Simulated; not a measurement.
The gradient vanishes at this geometry of W(O)2(OH)2 (point group C2).

```xyz
7

W      0.3035     0.0075     0.0372
O      1.6771     0.9455    -0.6188
O      1.5223    -0.8685     1.0104
O     -0.7904    -1.3773    -0.6256
H     -0.6624    -1.9566    -1.3781
O     -0.9831     1.3340     0.4090
H     -1.0670     1.9155     1.1660
```
Charge 0, spin multiplicity 3.

### Question
A frequency calculation with PBE0/def2-TZVP with def2 ECPs, unrestricted follows. What does it show?

### Answer
Minimum. Modes (cm⁻¹): 60, 167, 170, 200, 224, 278, 315, 380, 611, 628, 727, 744 (the lowest ones). Another start of this set ends 1.38 kcal/mol lower at this level (same bonds; that end against this one: O–W 1.69/1.88/1.91/1.92 against 1.79/1.89 Å; sorted bond angles differing by up to 18°; H–O–W–O torsions 0/19/87/131/134/141° against 16/82/137°, perhaps another electronic state; C1). At this point <S²> = 2.04.  Spin–orbit coupling is left out, which matters for heavy atoms. The multiplicity was held at 3; other spin states were not compared, and one may lie lower.
